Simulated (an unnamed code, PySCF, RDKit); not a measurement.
Complex: GeH4 (SMILES [GeH4]) (first 5 atoms) with H4OSi (SMILES O[SiH3]); geometry from B3LYP-D3(BJ)/def2-TZVP.
(charge 0, multiplicity 1):
```xyz
11

Ge     0.393    -0.392     0.443
H     -0.903    -1.193     0.625
H      1.371    -0.700     1.584
H      0.084     1.110     0.401
H      1.044    -0.801    -0.893
O     -0.920     0.443     3.296
Si    -0.147     0.327     4.755
H     -1.822     0.771     3.275
H     -0.036     1.650     5.415
H      1.196    -0.202     4.452
H     -0.861    -0.592     5.675
```

Monomers are frozen at their geometry in the pair; levels with a basis set take the counterpoise correction. Rows marked so take none. RDKit's UFF carries no charges.

Frozen-core correlation. Filled d and f shells under p-block atoms count as core. CBS: X⁻³ extrapolation of the correlation energy, Hartree–Fock from the larger set. Rows in 6-31G* carry no dispersion term and start afresh at each structure (6-31G* with six Cartesian d functions); the Pople sets are all-electron and without relativity.

Codes used: unnamed code; PySCF for 6-31G* rows; RDKit for the force fields. Each number belongs to the level named beside it.

What interaction energy does UFF give?

-3 kJ/mol
